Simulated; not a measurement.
Geometry optimisation, RKS PBE/cc-pVDZ.

The input (input.yaml):

```yaml
crystal:
  periodic: [false, false, false]
  atoms:
    - { symbol: Al, position_ang: [0.068941, 0.155576, 0.189453] }
    - { symbol: C, position_ang: [0.002217, 0.157507, 2.156583] }
    - { symbol: H, position_ang: [-0.987079, -0.165543, 2.540668] }
    - { symbol: H, position_ang: [0.789043, -0.498903, 2.584704] }
    - { symbol: H, position_ang: [0.191575, 1.176738, 2.559804] }
    - { symbol: C, position_ang: [1.698631, 0.07985, -0.914982] }
    - { symbol: H, position_ang: [2.022454, -0.979585, -1.027916] }
    - { symbol: H, position_ang: [1.542928, 0.48212, -1.936511] }
    - { symbol: H, position_ang: [2.543461, 0.625758, -0.444289] }
    - { symbol: Cl, position_ang: [-1.842919, 0.296986, -0.81636] }
    - { symbol: H, position_ang: [-0.320762, -2.50933, 0.783507] }
    - { symbol: H, position_ang: [-0.281189, -1.964974, 1.260238] }
basis:
  gaussian: { orbitals: cc-pVDZ }
hamiltonian:
  xc: pbe
relax:
  f_tol: 0.03
  max_steps: 50
```

Command:

```bash
$ dft run input.yaml --threads 2 --pin off --max-ram 3072MiB --backend cpu --events-out ev --progress --plain --runs-dir out
```

Task: Where does it end, and by what steps?

Result: It converged. The force dipped under the threshold on the way, but the program's further checks kept it going. After 22 steps the energy has fallen by 0.147 eV; H12 moved furthest, 0.81 Å.

| step | energy less start (eV) | largest force component (eV/Å) | accepted |
| --- | --- | --- | --- |
| 0 | 0.0000 | 1.430 | yes |
| 1 | -0.0961 | 0.141 | yes |
| 2 | -0.0935 | 1.049 | no |
| 3 | -0.1092 | 0.076 | yes |
| 4 | -0.1179 | 0.080 | yes |
| 5 | -0.1207 | 0.661 | yes |
| 6 | -0.1323 | 0.138 | yes |
| 7 | -0.1345 | 0.182 | yes |
| 8 | -0.1358 | 0.051 | yes |
| 9 | -0.1369 | 0.092 | yes |
| 10 | -0.1225 | 0.876 | no |
| 11 | -0.1379 | 0.108 | yes |
| 12 | -0.1415 | 0.024 | yes |
| 13 | -0.0793 | 1.444 | no |
| 14 | -0.1423 | 0.028 | yes |
| 15 | -0.1429 | 0.070 | yes |
| 16 | -0.1435 | 0.103 | yes |
| 17 | -0.1442 | 0.080 | yes |
| 18 | -0.1453 | 0.028 | yes |
| 19 | -0.1404 | 0.450 | no |
| 20 | -0.1463 | 0.078 | yes |
| 21 | -0.1442 | 0.236 | no |
| 22 | -0.1471 | 0.015 | yes |

```xyz
12
Properties=species:S:1:pos:R:3
Al 0.076 0.101 0.325
C 0.040 0.307 2.281
H -0.898 -0.087 2.723
H 0.900 -0.192 2.775
H 0.093 1.386 2.546
C 1.677 -0.045 -0.812
H 2.209 -1.003 -0.630
H 1.430 0.011 -1.891
H 2.400 0.767 -0.582
Cl -1.834 0.289 -0.692
H -0.656 -2.259 0.250
H -0.009 -2.420 0.642
```

The run took 36 s on 2 threads of AMD EPYC 7R13 Processor (Zen 3), with other jobs on the host, peak memory 0.17 GiB.
